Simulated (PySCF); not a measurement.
Isomers of C7H15N.

All values: PBE0/pcSseg-1 (PySCF) at GFN2-xTB geometries, gas phase, one conformer each.

Problem. Rank by the lowest IAO charge on any atom, highest value first.
A. `[CH3:1][CH2:2][C@@H:3]1[CH2:4][CH2:5][CH2:6][NH:7][CH2:8]1` with C1–C2–C3–C4 -166°, C2–C3–C4–C5 -71°, C3–C4–C5–C6 -54°, C4–C5–C6–N7 55°, C5–C6–N7–C8 -56°
B. `[H]/[N:8]=[CH:7]/[CH2:6][C@@H:4]([CH:2]([CH3:1])[CH3:3])[CH3:5]` with C1–C2–C4–C5 66°, C2–C4–C6–C7 164°, C4–C6–C7–N8 126°
C. `[CH2:1]=[CH:2][C@@H:3]([CH3:4])[C@H:5]([CH3:6])[CH2:7][NH2:8]` with C1–C2–C3–C4 114°, C2–C3–C5–C6 -178°, C3–C5–C7–N8 -175°, C5–C7–N8–H -177° and 64°

Solution. A (-0.415 e), B (-0.441 e), C (-0.578 e).

Problem. Rank by the highest Hirshfeld charge on any atom, highest value first.
A. `[CH2:1]=[CH:2][C@@H:3]([CH3:4])[C@H:5]([CH3:6])[CH2:7][NH2:8]` with C1–C2–C3–C4 114°, C2–C3–C5–C6 -178°, C3–C5–C7–N8 -175°, C5–C7–N8–H -177° and 64°
B. `[CH2:1]=[CH:2][CH2:3][C@H:4]([CH3:5])[NH:6][CH2:7][CH3:8]` with C1–C2–C3–C4 102°, C2–C3–C4–C5 63°, C3–C4–N6–C7 -71°, C4–N6–C7–C8 -178°
C. `[CH3:1][CH2:2][N:3]([CH2:4][CH3:5])[CH:6]1[CH2:7][CH2:8]1` with C1–C2–N3–C4 158°, C2–N3–C4–C5 64°, C2–N3–C6–C7 162°

Solution. A (+0.109 e), B (+0.091 e), C (+0.047 e).

Problem. Rank by LUMO energy, highest first.
A. `[CH3:1][C:2]([CH3:3])=[CH:4][C@@H:5]([CH3:6])[CH2:7][NH2:8]` with C2–C4–C5–C6 130°, C4–C5–C7–N8 177°, C5–C7–N8–H 64° and -56°
B. `[CH3:1]/[N:2]=[CH:3]\[CH2:4][C:5]([CH3:6])([CH3:7])[CH3:8]` with N2–C3–C4–C5 106°
C. `[CH3:1][C@@H:2]1[CH2:3][CH2:4][CH2:5][CH2:6][NH:7][CH2:8]1` with C1–C2–C3–C4 -75°, C2–C3–C4–C5 -74°, C3–C4–C5–C6 85°, C4–C5–C6–N7 -33°
D. `[CH2:1]=[N:2][CH2:3][C:4]([CH3:5])([CH3:6])[CH2:7][CH3:8]` with C1–N2–C3–C4 -127°, N2–C3–C4–C5 -177°, C3–C4–C7–C8 178°
E. `[CH3:1][CH2:2][N:3]([CH2:4][CH3:5])[CH:6]1[CH2:7][CH2:8]1` with C1–C2–N3–C4 158°, C2–N3–C4–C5 64°, C2–N3–C6–C7 162°
F. `[CH2:1]=[CH:2][C@@H:3]([CH3:4])[C@H:5]([CH3:6])[CH2:7][NH2:8]` with C1–C2–C3–C4 114°, C2–C3–C5–C6 -178°, C3–C5–C7–N8 -175°, C5–C7–N8–H -177° and 64°

Solution. E (1.55 eV), C (1.27 eV), A (0.72 eV), F (0.49 eV), B (0.21 eV), D (-0.15 eV).

All values together:

```json
{"SMILES": "C=C[C@@H](C)[C@H](C)CN", "μ (D)": "1.11", "HOMO (eV)": "-6.59", "LUMO (eV)": "0.49", "lowest IAO charge (e)": "-0.578 (N)", "highest IAO charge (e)": "+0.243 (H)", "lowest Hirshfeld charge (e)": "-0.228 (N)", "highest Hirshfeld charge (e)": "+0.109 (H)"}
{"SMILES": "C=NCC(C)(C)CC", "μ (D)": "1.28", "HOMO (eV)": "-7.13", "LUMO (eV)": "-0.15", "lowest IAO charge (e)": "-0.419 (C)", "highest IAO charge (e)": "+0.150 (H)", "lowest Hirshfeld charge (e)": "-0.126 (C)", "highest Hirshfeld charge (e)": "+0.051 (H)"}
{"SMILES": "CC[C@@H]1CCCNC1", "μ (D)": "1.21", "HOMO (eV)": "-6.11", "LUMO (eV)": "1.27", "lowest IAO charge (e)": "-0.415 (C)", "highest IAO charge (e)": "+0.229 (H)", "lowest Hirshfeld charge (e)": "-0.174 (N)", "highest Hirshfeld charge (e)": "+0.100 (H)"}
{"SMILES": "CCCN1CCCC1", "μ (D)": "0.58", "HOMO (eV)": "-5.91", "LUMO (eV)": "1.42", "lowest IAO charge (e)": "-0.418 (C)", "highest IAO charge (e)": "+0.142 (H)", "lowest Hirshfeld charge (e)": "-0.117 (C)", "highest Hirshfeld charge (e)": "+0.041 (H)"}
{"SMILES": "C[C@@H]1CCCCNC1", "μ (D)": "1.15", "HOMO (eV)": "-6.03", "LUMO (eV)": "1.27", "lowest IAO charge (e)": "-0.420 (C)", "highest IAO charge (e)": "+0.231 (H)", "lowest Hirshfeld charge (e)": "-0.170 (N)", "highest Hirshfeld charge (e)": "+0.097 (H)"}
{"SMILES": "CCN(CC)C1CC1", "μ (D)": "0.61", "HOMO (eV)": "-5.99", "LUMO (eV)": "1.55", "lowest IAO charge (e)": "-0.441 (C)", "highest IAO charge (e)": "+0.154 (H)", "lowest Hirshfeld charge (e)": "-0.128 (C)", "highest Hirshfeld charge (e)": "+0.047 (H)"}
{"SMILES": "[H]/N=C/C[C@H](C)C(C)C", "μ (D)": "1.87", "HOMO (eV)": "-7.27", "LUMO (eV)": "0.13", "lowest IAO charge (e)": "-0.441 (N)", "highest IAO charge (e)": "+0.248 (H)", "lowest Hirshfeld charge (e)": "-0.232 (N)", "highest Hirshfeld charge (e)": "+0.110 (H)"}
{"SMILES": "C=NC[C@@H](C)CCC", "μ (D)": "1.37", "HOMO (eV)": "-7.11", "LUMO (eV)": "-0.13", "lowest IAO charge (e)": "-0.419 (C)", "highest IAO charge (e)": "+0.151 (H)", "lowest Hirshfeld charge (e)": "-0.124 (N)", "highest Hirshfeld charge (e)": "+0.050 (H)"}
{"SMILES": "C/N=C\\CC(C)(C)C", "μ (D)": "1.90", "HOMO (eV)": "-6.62", "LUMO (eV)": "0.21", "lowest IAO charge (e)": "-0.419 (C)", "highest IAO charge (e)": "+0.159 (H)", "lowest Hirshfeld charge (e)": "-0.158 (N)", "highest Hirshfeld charge (e)": "+0.049 (H)"}
{"SMILES": "CNC1CCCCC1", "μ (D)": "0.92", "HOMO (eV)": "-6.29", "LUMO (eV)": "1.48", "lowest IAO charge (e)": "-0.414 (N)", "highest IAO charge (e)": "+0.233 (H)", "lowest Hirshfeld charge (e)": "-0.164 (N)", "highest Hirshfeld charge (e)": "+0.102 (H)"}
{"SMILES": "C=CC[C@H](C)NCC", "μ (D)": "0.67", "HOMO (eV)": "-6.20", "LUMO (eV)": "0.23", "lowest IAO charge (e)": "-0.422 (C)", "highest IAO charge (e)": "+0.232 (H)", "lowest Hirshfeld charge (e)": "-0.160 (N)", "highest Hirshfeld charge (e)": "+0.091 (H)"}
{"SMILES": "CC(C)=C[C@@H](C)CN", "μ (D)": "1.53", "HOMO (eV)": "-6.33", "LUMO (eV)": "0.72", "lowest IAO charge (e)": "-0.571 (N)", "highest IAO charge (e)": "+0.237 (H)", "lowest Hirshfeld charge (e)": "-0.241 (N)", "highest Hirshfeld charge (e)": "+0.105 (H)"}
```

Conformers: `[CH2:1]=[CH:2][C@@H:3]([CH3:4])[C@H:5]([CH3:6])[CH2:7][NH2:8]` with C1–C2–C3–C4 114°, C2–C3–C5–C6 -178°, C3–C5–C7–N8 -175°, C5–C7–N8–H -177° and 64°; `[CH2:1]=[N:2][CH2:3][C:4]([CH3:5])([CH3:6])[CH2:7][CH3:8]` with C1–N2–C3–C4 -127°, N2–C3–C4–C5 -177°, C3–C4–C7–C8 178°; `[CH3:1][CH2:2][C@@H:3]1[CH2:4][CH2:5][CH2:6][NH:7][CH2:8]1` with C1–C2–C3–C4 -166°, C2–C3–C4–C5 -71°, C3–C4–C5–C6 -54°, C4–C5–C6–N7 55°, C5–C6–N7–C8 -56°; `[CH3:1][CH2:2][CH2:3][N:4]1[CH2:5][CH2:6][CH2:7][CH2:8]1` with C1–C2–C3–N4 173°, C2–C3–N4–C5 68°, C3–N4–C5–C6 148°, N4–C5–C6–C7 6°, C5–C6–C7–C8 -29°, C6–C7–C8–N4 42°; `[CH3:1][C@@H:2]1[CH2:3][CH2:4][CH2:5][CH2:6][NH:7][CH2:8]1` with C1–C2–C3–C4 -75°, C2–C3–C4–C5 -74°, C3–C4–C5–C6 85°, C4–C5–C6–N7 -33°; `[CH3:1][CH2:2][N:3]([CH2:4][CH3:5])[CH:6]1[CH2:7][CH2:8]1` with C1–C2–N3–C4 158°, C2–N3–C4–C5 64°, C2–N3–C6–C7 162°; `[H]/[N:8]=[CH:7]/[CH2:6][C@@H:4]([CH:2]([CH3:1])[CH3:3])[CH3:5]` with C1–C2–C4–C5 66°, C2–C4–C6–C7 164°, C4–C6–C7–N8 126°; `[CH2:1]=[N:2][CH2:3][C@@H:4]([CH3:5])[CH2:6][CH2:7][CH3:8]` with C1–N2–C3–C4 -122°, N2–C3–C4–C5 175°, C3–C4–C6–C7 170°, C4–C6–C7–C8 -173°; `[CH3:1]/[N:2]=[CH:3]\[CH2:4][C:5]([CH3:6])([CH3:7])[CH3:8]` with N2–C3–C4–C5 106°; `[CH3:1][NH:2][CH:3]1[CH2:4][CH2:5][CH2:6][CH2:7][CH2:8]1` with C1–N2–C3–C4 -166°, N2–C3–C4–C5 -177°, C3–C4–C5–C6 58°, C4–C5–C6–C7 -58°, C5–C6–C7–C8 58°; `[CH2:1]=[CH:2][CH2:3][C@H:4]([CH3:5])[NH:6][CH2:7][CH3:8]` with C1–C2–C3–C4 102°, C2–C3–C4–C5 63°, C3–C4–N6–C7 -71°, C4–N6–C7–C8 -178°; `[CH3:1][C:2]([CH3:3])=[CH:4][C@@H:5]([CH3:6])[CH2:7][NH2:8]` with C2–C4–C5–C6 130°, C4–C5–C7–N8 177°, C5–C7–N8–H 64° and -56°.

Timing: 12 timed runs behind this (PBE0/pcSseg-1 NMR shielding; inputs of 23 atoms) took 31 s to 2.1 min of wall time each (median 48 s), on one thread of various AMD EPYC, Arm Neoverse and Intel Xeon processors (where recorded). Some hosts were shared with other jobs.
